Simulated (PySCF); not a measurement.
**[Eu(MeCOO)]2+ at several levels of theory**

Computed with PySCF 2.14.0 (density fitting, no spin-orbit coupling) at the geometry relaxed with B3LYP:

```xyz
8
[Eu(MeCOO)]2+ (singlet in the valence; each metal's 4f electrons, 6 of them, lie in its core potential, out of spins and levels)
Eu    0.0179    0.0000   -0.5212
O     1.0798    0.0000    1.3390
O    -1.0922    0.0000    1.3168
C    -0.0160    0.0000    2.0561
C    -0.0266    0.0000    3.5167
H    -1.0504    0.0000    3.9109
H     0.5437   -0.8787    3.8778
H     0.5437    0.8787    3.8778
```

| level | basis | state | HOMO (eV) | gap (eV) | charge on Eu1 (e) | population of f-type functions on Eu1 (polarisation alone where 4f lies in the core) | dipole about the centre of mass (D) | largest force component (eV/Å) |
| --- | --- | --- | --- | --- | --- | --- | --- | --- |
| B3LYP | Eu lcecp-1-SVP with ECP52, O def2-SVP, C def2-SVP, H def2-SVP | singlet | -18.97 | 5.63 | 1.86 | 0.06 | 2.22 | 0.02 |
| wB97X | the same | singlet | -21.54 | 10.93 | 1.93 | 0.07 | 3.01 | 0.44 |
| BP86 | the same | singlet | -17.80 | 4.12 | 1.79 | 0.06 | 1.59 | 0.75 |
| r2SCAN | the same | singlet | -17.97 | 4.72 | 1.88 | 0.06 | 2.11 | 0.25 |
| B3LYP | Eu lcecp-1-TZVP with ECP52, O def2-TZVP, C def2-TZVP, H def2-TZVP | singlet | -18.91 | 5.69 | 2.03 | 0.06 | 2.19 | 0.38 |

In the lcecp rows the 4f levels are missing from HOMO and gap, and the state counts the valence alone.

Charges are Mulliken's, which hang on the basis. The relaxation used the grid (50, 194), these runs (75, 302) or, all-electron (x2c bases, spin-free X2C Hamiltonian), (99, 590).

Problem. What does HF with Eu lcecp-1-SVP with ECP52, O def2-SVP, C def2-SVP, H def2-SVP give here?

Solution. state singlet, HOMO (eV) -23.00, gap (eV) 12.88, charge on Eu1 (e) 2.15, population of f-type functions on Eu1 (polarisation alone where 4f lies in the core) 0.06, dipole about the centre of mass (D) 4.01, largest force component (eV/Å) 1.78. Time: 2.8 s on 2 threads of Arm Neoverse V1 (shared host), from an already converged density.

In the first row's basis the gap widens with exact exchange: 4.1 to 4.7 eV for BP86, r2SCAN (none); 5.6 eV for B3LYP (a fixed share); 10.9 to 12.9 eV for wB97X, Hartree–Fock (rising or full at long range).

An lcecp potential fixes the number of 4f electrons, so in runs with it no electron can move into or out of that shell.
